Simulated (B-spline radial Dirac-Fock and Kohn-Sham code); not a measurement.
Method: Dirac-Fock energy differences between relaxed states, corrected for Breit and QED terms. Computed with a radial finite-basis atomic code. Correlation energy is missing from these numbers.

Q: Identify the element and charge state from the binding energies below (tabulated ground configuration; the least bound level is included).

| level | binding energy (eV) |
| --- | --- |
| 1s | 184873.8 |
| 2s | 45793.2 |
| 2p1/2 | 44924.0 |
| 2p3/2 | 35933.7 |

A: Hs⁹⁸⁺: Z = 108 with 10 electrons, [He] 2s2 2p6. The hydrogen-like estimate √(E/Ry) = 116.6 for the K level lies 8.6 above Z (screening lowers it, relativity raises it); the outermost level, at 35933.7 eV, fixes the charge.
